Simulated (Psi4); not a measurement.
AlCl₂ (SMILES [Cl][Al][Cl]), doublet, at a GFN2-xTB geometry (such geometries of metal compounds can be far from the true shape) (the spin is typed, not shown lowest), with bond 2-1 at 2.2 times its length.

The Psi4 input:
```
memory 2 GB

molecule mol {
0 2
  Al    0.427907   -0.015748    0.469964
  Cl    2.104665    0.748073   -3.646876
  Cl   -1.517292   -0.319400    1.041943
}

set basis 3-21g
set reference uhf
set stability_analysis follow
set scf_type pk

energy('scf')
print_variables()
```

Problem. What does this run give for the dipole moment, nuclear repulsion energy, total energy?

Solution. 
```json
{
 "dipole_moment": "2.02 D",
 "nuclear_repulsion_energy": "108.3753 Eh",
 "total_energy": "-1155.222871 Ha"
}
```

These values belong to the state on which the SCF converged, which isn't shown to be the lowest.
